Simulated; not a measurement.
The gradient vanishes at this geometry of GaF3.

```xyz
4

Ga     0.0000     0.0000     0.0000
F     -1.4847    -0.8958     0.0354
F      0.0287     1.6056    -0.6552
F      1.4560    -0.7097     0.6198
```
Charge 0, spin multiplicity 1.

Task: Minimum or saddle, according to B3LYP (VWN5)/def2-TZVP, unrestricted as run?

Result: Minimum. Harmonic wavenumbers (cm⁻¹): 182, 182, 199, 656, 739, 739. No other multiplicity that converged ends lower. At this point <S²> = 0.00.
